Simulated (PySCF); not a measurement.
Calculated NMR data

Fast rotation and ring inversion assumed for equivalent nuclei, isolated molecule, a single conformation, non-relativistic. GFN2-xTB structure; PBE0/pcSseg-1 with gauge-including orbitals; PySCF 2.14.

δ = σ(ref) − σ, references computed at the same level: ¹H, ¹³C vs TMS. Splittings of carbon signals by F and P are missing where no couplings were computed. Where no couplings were computed, multiplicities follow the n + 1 count of equivalent neighbours, and m marks all less simple cases (inequivalent or close neighbours, rings, F or P nearby). Shifts are as computed. Against solution values, carbons near 30 ppm lie about +3 ppm off and those near 130 ppm about +5 ppm. Of 1211 compounds with measured shifts, 218 miss one by over three times the rms of a fit or turn the order of signals round; such compounds aren't used in these exercises.

**1.** SMILES C[SiH](C)[Si@H](P)C=O, C3H11OPSi2. ¹H NMR (600 MHz, computed): δ 12.77 (m, 1H), 4.42 (m, 1H), 4.29 (m, 1H), 1.17 (m, 2H), 0.35 (d, 3H), 0.13 (d, 3H). ¹³C{¹H} NMR (computed): δ 248.0, -1.8, -4.5.

**2.** `CC(C)(C)O[SiH2]C#N`, C5H11NOSi. ¹H NMR (600 MHz, computed): δ 4.94 (s, 2H), 1.48 (s, 9H). ¹³C{¹H} NMR (computed): δ 127.6 (C), 75.0 (C), 32.3 (CH3).

**3.** `[SiH2]([Si](OC)(F)OC)[SiH3]`, C2H11FO2Si3. ¹H NMR (600 MHz, computed): δ 3.93 (s, 6H), 3.53 (t, 3H), 3.07 (m, 2H). ¹³C{¹H} NMR (computed): δ 52.2.

**4.** SMILES P[Si]([SiH2]C)(F)F, CH7F2PSi2. ¹H NMR (600 MHz, computed): δ 3.97 (m, 2H), 1.23 (m, 2H), 0.17 (t, 3H). ¹³C{¹H} NMR (computed): δ -10.8.

Cost: 4 timed runs behind this (PBE0/pcSseg-1 NMR shielding; inputs of 13 to 19 atoms) took 17 s to 1.9 min of wall time each, on one thread of various Arm Neoverse and Intel Xeon processors (where recorded). Some hosts were shared with other jobs, which can slow a run.
